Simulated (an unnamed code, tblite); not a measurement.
Two members of one family (Series Co(CO)4X), computed with the unnamed code in the gas phase. Binding counts from free atoms in the multiplicity of their measured ground term, without zero-point energy. Singlets are spin-restricted. Names give formal oxidation states. The structures are stationary points that may keep the symmetry of their start.

First: Co(PH2)(CO)4 (singlet, charge 0, r2SCAN-D4/def2-SVP geometry).

```xyz
12

Co   -0.2186    0.1489    0.3055
P     1.3568   -1.2879   -0.7726
H     0.5898   -1.6280   -1.9340
H     2.1017   -0.3031   -1.4981
C    -1.3970    1.2597    1.0221
O    -2.1597    1.9792    1.4830
C    -1.0936   -1.3647    0.6825
O    -1.6514   -2.3413    0.9124
C    -0.3094    0.8543   -1.3191
O    -0.3874    1.3292   -2.3637
C     1.1438    0.5502    1.3961
O     2.0250    0.8035    2.0860
```

```tsv
level	HOMO (eV)	LUMO (eV)	gap (eV)	binding per atom (eV)
PBE-D4/def2-SVP	-5.99	-2.75	3.24	5.40
PBE-D4/def2-TZVP	-6.19	-2.99	3.20	5.27
r2SCAN-D4/def2-TZVP	-6.39	-2.90	3.49	5.00
PBE0-D4/def2-SVP	-7.06	-1.54	5.52	4.92
PBE0-D4/def2-TZVP	-7.19	-1.75	5.44	4.85
```

Metal–donor distances: 1 × P 2.39 Å, 4 × C 1.77 to 1.79 Å. The relaxed triplet lies at 1.48 eV (PBE0-D4/def2-TZVP) to 1.78 eV (PBE-D4/def2-TZVP) from the singlet.

Second: Co(GeH3)(CO)4 (singlet, charge 0, r2SCAN-D4/def2-SVP geometry).

Cartesian coordinates in Å:
```
Co -0.286 -0.445 -0.368
Ge 0.783 1.223 1.010
H 0.446 2.629 0.487
H 2.309 1.028 0.979
H 0.291 1.096 2.462
C -1.072 -1.671 -1.381
O -1.580 -2.462 -2.037
C 0.699 0.313 -1.636
O 1.334 0.799 -2.464
C -1.755 0.393 0.171
O -2.711 0.930 0.517
C 0.514 -1.554 0.766
O 1.028 -2.279 1.495
```

Q: Estimate how these quantities change from the first to the second (second minus first).

A: 
```tsv
level	Δ HOMO (eV)	Δ LUMO (eV)	Δ gap (eV)	Δ binding per atom (eV)
PBE-D4/def2-SVP	-0.35	0.37	0.72	-0.21
PBE-D4/def2-TZVP	-0.34	0.39	0.73	-0.21
r2SCAN-D4/def2-TZVP	-0.34	0.41	0.75	-0.16
PBE0-D4/def2-SVP	-0.55	0.32	0.87	-0.16
PBE0-D4/def2-TZVP	-0.54	0.37	0.91	-0.17
```

Metal–donor distances: 1 × Ge 2.41 Å, 4 × C 1.77 to 1.78 Å. The relaxed triplet lies at 1.73 eV (PBE0-D4/def2-SVP) to 2.32 eV (PBE-D4/def2-SVP) from the singlet.

Run times (inputs of 12 to 13 atoms) on AMD EPYC 7R13 or AMD EPYC 7R43, for example: PBE-D4/def2-SVP single point in the unnamed code (4 runs), 2.5 to 14 s each on 2 to 4 threads; r2SCAN-D4/def2-SVP relaxation in the unnamed code (2 runs), 16 to 29 s each on 2 to 4 threads, plus one NVIDIA H100 GPU for one of the runs. The times give a sense of scale, and aren't a controlled comparison. The hosts and some GPUs were shared, so the times are rough. The unnamed code was a development build.
